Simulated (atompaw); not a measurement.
Pseudopotential generation for protactinium: PAW (atompaw), PBEsol, scalar-relativistic.

Pa (Z = 91), PAW, made with atompaw 4.2.0.5 (PBEsol, scalar-relativistic). Core [Xe] 4f14 5d10, reference 5f2 6s2 6p6 6d1 7s2 7p0. Waves: 6s (bound): rc 2.15 bohr; 7s (bound): rc 2.35 bohr; 6p (bound): rc 3.00 bohr; 7p (bound, empty): rc 3.00 bohr; 6d (bound): rc 3.00 bohr; 6d channel at 5.2 Ry: rc 3.00 bohr; 5f (bound): rc 3.00 bohr; 5f channel at 4.2 Ry: rc 1.45 bohr. Local part: ultrasoft scheme with l = 4 at 0 Ry, radius 2.80 bohr. Core correction: smooth core density matched at 1.55 bohr. Augmentation charge: sinc compensation charge, radius 2.40 bohr; PAW radius 3.00 bohr; waves and projectors: custom polynom2 7 10 vanderbiltortho.

Poles of the logarithmic derivatives, all-electron (AE) and pseudo (PS). s: poles at -3.3, 2.6 (AE) and -3.3, 2.2 (PS) Ry. p: poles at -1.4, 4.4 (AE) and -1.4, 3.8 (PS) Ry. d: poles at 0.9 (AE) and 1.0 (PS) Ry. f: poles at -0.0, 4.0 (AE) and 0.0, 4.0 (PS) Ry. Test radius 3.01 bohr.

- Cutoffs needed: 21 Ry and 45 Ry (the cutoffs (Ry, on a coarse ladder) from which the occupation-weighted sum of valence levels, in a spherical-Bessel basis at the reference potential, stays within 10 and 1 mRy of its value at 400 Ry)
- Ghost test: no extra level below or beside the all-electron valence levels (s, p, d, f tested) (spherical-Bessel basis up to 400 Ry, 20 bohr box)
- Lowest eigenvalue of the overlap operator: 0.54 (s channel)
- Overlap eigenvalues printed by atompaw (projector basis): 0.0795, 0.395, 0.435, 2.71, 53.3, 8.65e+03, 1.05e+05, 2.72e+07
- Share of each valence orbital outside the PAW sphere: 6s 1 %, 7s 79 %, 6p 5 %, 7p 95 %, 6d 51 %, 5f 7 %

Run time: the atompaw run behind this needed 12 s of wall time on one thread (processor not recorded).
